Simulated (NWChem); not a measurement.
|  | SMILES | formula | geometry optimised at |
|---|---|---|---|
| A | OB(C)C=O | C2H5BO2 | PBE0/def2-SVP |
| B | CB1OCO1 | C2H5BO2 | PBE0/def2-SVP |
| C | [SiH3]C=C(Cl)Cl | C2H4Cl2Si | PBE0/def2-SVP |
| D | [SiH3][C@@H](C)O | C2H8OSi | PBE0/def2-SVP |

### Question
Rank by dipole moment, lowest first, as NWChem gives it at B3LYP/def2-TZVP. Flexible species stand in one conformer each, which need not be the lowest.

### Answer
B (0.21 D), C (0.79 D), D (1.22 D), A (1.81 D)
